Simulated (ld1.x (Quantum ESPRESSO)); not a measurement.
# Plane-wave convergence, TM potential for Ra (Z = 88)

* Element: radium (Ra)
* Generator: ld1.x (Quantum ESPRESSO) 7.5
* Type: norm-conserving Troullier–Martins (Kleinman–Bylander form)
* Functional: PBE
* Relativity: scalar-relativistic
* Frozen core: [Xe] 4f14 5d10 6s2
* Valence charge: 8
* Reference configuration: 6p6 6d0 7s2 7p0
* Partial waves: 7s (bound): rc 4.20 bohr; 6d (bound, empty): rc 4.20 bohr; 6p (bound): rc 3.00 bohr
* Local potential: the p channel
* Core correction: Bessel-smoothed model core inside 2.80 bohr

The pseudo-atom Hamiltonian at the reference potential is diagonalised in spherical Bessel functions j_l(qr) that vanish at 20 bohr, with q² up to the cutoff. All-electron valence levels (Ry): 7s -0.2412, 6d -0.0964, 6p -1.2185, 7p -0.0741.

How do the lowest levels (Ry) of each channel move with the cutoff, and are there ghosts?

```csv
cutoff (Ry),s #1,s #2,d #1,p #1,p #2,p #3,f #1,f #2,Σ f·Δε (mRy)
8,-0.6768,-0.2411,-0.0963,-1.2155,-0.0775,0.0506,0.0831,0.1859,18.5
10,-0.6775,-0.2411,-0.0964,-1.2158,-0.0776,0.0506,0.0831,0.1859,16.3
12,-0.6802,-0.2412,-0.0964,-1.2171,-0.0776,0.0506,0.0831,0.1859,8.4
18,-0.6826,-0.2412,-0.0964,-1.2185,-0.0778,0.0505,0.0831,0.1859,0.4
21,-0.6827,-0.2412,-0.0964,-1.2185,-0.0778,0.0505,0.0831,0.1859,0.4
25,-0.6827,-0.2412,-0.0964,-1.2185,-0.0778,0.0505,0.0831,0.1858,0.1
400,-0.6828,-0.2412,-0.0964,-1.2185,-0.0778,0.0505,0.0831,0.1858,0.0
```

Result: ghost state, extra bound levels that the all-electron valence spectrum of the same l lacks: s at -9.3 eV (a true bound ghost makes a file unfit for plane-wave use); 10 mRy is reached at 12 Ry and 1 mRy at 18 Ry.

4 of 7 tests not solved or not reliable.

The run behind this took 2 s of wall time on one thread (processor not recorded).
